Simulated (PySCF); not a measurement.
**Correlation energy of Pu(84+) (plutonium, charge +84)**

Starting occupation: [Ne]. Computed with PySCF 2.14 in an even-tempered Gaussian basis (16 s from 20 bohr⁻², ratio 2.6; 14 p from 26 bohr⁻², ratio 2.6; 6 d from 27 bohr⁻², ratio 2.8; 3 f from 540 bohr⁻², ratio 2.8), with X2C-1e with screened-nucleus spin-orbit coupling, Gaussian nucleus. Frozen: 1s2; 8 electrons correlated; the 48 highest virtual spinors left out.

MP2 pair energies summed by pair of shells (mhartree):

```tsv
pair	energy	share (%)
2p1/2-2p3/2	-114.07	32.1
2p3/2-2p3/2	-104.90	29.5
2p3/2-2s1/2	-57.40	16.2
2p1/2-2s1/2	-34.50	9.7
2p1/2-2p1/2	-27.98	7.9
2s1/2-2s1/2	-16.35	4.6
```

Total MP2 correlation energy: -355.20 mhartree.

The virtual space was cut to 52 spinors, which keep -291.92 of the -355.20 mhartree of MP2 correlation.

| level | correlation energy (mhartree) |
| --- | --- |
| CCSD | -292.52 |
| (T) | -0.01 |
| CCSD(T) | -292.53 |

Diagnostics: T1 = 1.2e-05, largest double amplitude 0.001.

Problem. Is a single reference adequate?

Solution. Yes: T1 lies below 0.03 and no double amplitude reaches 0.07.

The coupled-cluster values are those of the cut space; adding the MP2 remainder, -63.28 mhartree, estimates the full space.

At this charge the one-electron X2C treatment keeps the bare 1/r₁₂, with no two-electron picture change or Breit term. The effect here is smaller than on the frozen 1s shell.
